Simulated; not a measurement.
A set of 12 reactions (group exchange), with CCSD(T)/CBS values in kJ/mol:

```tsv
reaction	ΔE
`[OH][SnH3]` + `CC([SiH3])C=N` → `C[CH]([SiH3])[SnH3]` + `N=CO`	14.2
`[CH3][Al]([SiH3])[Cl]` + `C/C(O)=C/Cl` → `C/C(O)=C(\C)Cl` + `[SiH3][AlH][Cl]`	39.7
`C[SiH2]N(C)C` + `O=[CH][AlH][F]` → `C[SiH2][AlH][F]` + `CN(C)C=O`	-38.4
`[CH3][GaH][Se]C` + `COCC=N` → `C[Se]CC=N` + `C[O][GaH][CH3]`	1.4
`CBN([SiH3])[SiH3]` + `[Cl][SnH]([Cl])[Cl]` → `[CH3][Sn]([Cl])([Cl])[Cl]` + `BN([SiH3])[SiH3]`	-11.0
`N[SiH](N)[GeH3]` + `CC(C)=CF` → `C[SiH](N)N` + `C/[C]([GeH3])=C\F`	-18.2
`F[SiH](S)[GeH3]` + CH₄ → `C[SiH](F)S` + GeH₄	8.1
`[CH3][GaH][Se]C` + `FC(F)=C(F)F` → `C[Se][GaH][F]` + `CC(F)=C(F)F`	-174.9
`[F][Ge]([F])([Cl])[SeH]` + `O[SiH2][SiH3]` → `O[SiH2][SiH2][SeH]` + `[F][GeH]([F])[Cl]`	-13.2
`C=C[SiH2]CN` + `CS[SiH](Cl)Cl` → `C=C[SiH2]S[SiH](Cl)Cl` + `CCN`	-104.6
`[NH2][Y]([OH])[F]` + `CCSC` → `[CH3][Y]([OH])[F]` + `CSCN`	148.9
`FC[SiH2]BS` + `[SiH3][SeH]` → `SB[SiH2][SeH]` + `FC[SiH3]`	-6.0
```

Gas-phase electronic energies from the program, PBE0-D4/def2-TZVP geometries. CCSD(T)/CBS is the MP2 limit (def2-TZVPP, def2-QZVPP) plus CCSD(T) − MP2 in def2-TZVPP, frozen cores. This one scheme is used for every species. Double bonds are as drawn, so ΔE can hold a change between cis and trans. DFT in def2-TZVPP. B3LYP here is the variant with VWN-RPA as its local correlation; programs differ in this. def2 core potentials past Kr. For Ga, Ge, Se, Sn, Y outer-core shells are correlated without core-valence functions, which leaves a few kJ/mol of doubt a bond. Scalar relativity is left out up to krypton. One conformer a species, not always the lowest.

**Question.** Give the mean, mean absolute and largest difference (level minus CCSD(T)/CBS, kJ/mol) for: PBE-D4, r2SCAN-D4, PBE0-D4, B3LYP-D4, ωB97X-V, B2PLYP, r2SCAN, PBE0, HF/def2-TZVPP, MP2/def2-TZVPP, HF/def2-QZVPP, MP2/def2-QZVPP, SCS-MP2/def2-QZVPP, HF/CBS(def2). (Best estimate.)

**Answer.** The program gave:
```json
{"level": "PBE-D4", "mean": "0.4", "mean absolute": "9.3", "largest": "-32.4"}
{"level": "r2SCAN-D4", "mean": "-0.2", "mean absolute": "5.7", "largest": "-24.5"}
{"level": "PBE0-D4", "mean": "0.0", "mean absolute": "7.7", "largest": "-28.3"}
{"level": "B3LYP-D4", "mean": "1.5", "mean absolute": "3.8", "largest": "-8.5"}
{"level": "ωB97X-V", "mean": "0.2", "mean absolute": "3.6", "largest": "-11.0"}
{"level": "B2PLYP", "mean": "0.7", "mean absolute": "2.8", "largest": "-7.3"}
{"level": "r2SCAN", "mean": "-0.1", "mean absolute": "6.1", "largest": "-25.6"}
{"level": "PBE0", "mean": "0.7", "mean absolute": "8.7", "largest": "-31.4"}
{"level": "HF/def2-TZVPP", "mean": "2.0", "mean absolute": "5.6", "largest": "20.7"}
{"level": "MP2/def2-TZVPP", "mean": "-2.7", "mean absolute": "4.0", "largest": "-8.8"}
{"level": "HF/def2-QZVPP", "mean": "2.0", "mean absolute": "6.0", "largest": "19.1"}
{"level": "MP2/def2-QZVPP", "mean": "-2.6", "mean absolute": "4.0", "largest": "-8.7"}
{"level": "SCS-MP2/def2-QZVPP", "mean": "-1.1", "mean absolute": "4.1", "largest": "7.9"}
{"level": "HF/CBS(def2)", "mean": "2.0", "mean absolute": "6.1", "largest": "18.9"}
```

The largest T1 diagnostic in the set is 0.015, for `O=[CH][AlH][F]` (customary mark 0.02).

CCSD(T)/CBS is a level of theory with its own doubt, and the functionals carry their triple-zeta basis error, so these figures describe this set and don't rank the functionals.

Wall-clock times of runs on species here (5 to 16 atoms): PBE-D4/def2-TZVPP single point (47 runs), 0.3 to 10 s each on 2 to 4 threads, plus one NVIDIA H100 GPU for 5 of the runs; B3LYP-D4/def2-TZVPP single point (47 runs), 0.4 to 15 s each on 2 to 4 threads, plus one NVIDIA H100 GPU for 5 of the runs; wB97X-V/def2-TZVPP single point (47 runs), 0.75 to 22 s each on 2 to 4 threads, plus one NVIDIA H100 GPU for 5 of the runs; MP2/def2-QZVPP single point (42 runs), 3.7 to 72 s each on 2 to 4 threads, plus one NVIDIA H100 GPU for 6 of the runs; CCSD(T)/def2-QZVPP single point (5 runs), 4.8 s to 9.2 min each on 2 to 4 threads, plus one NVIDIA H100 GPU for one of the runs; PBE0-D4/def2-TZVP vibrational analysis (35 runs), 1.7 s to 8.4 min each on 2 to 4 threads, plus one NVIDIA H100 GPU for 2 of the runs. They ran on various AMD EPYC, Arm Neoverse and Intel Xeon processors (where recorded). Some hosts and some GPUs were shared, so the times are rough. The program was a development build.
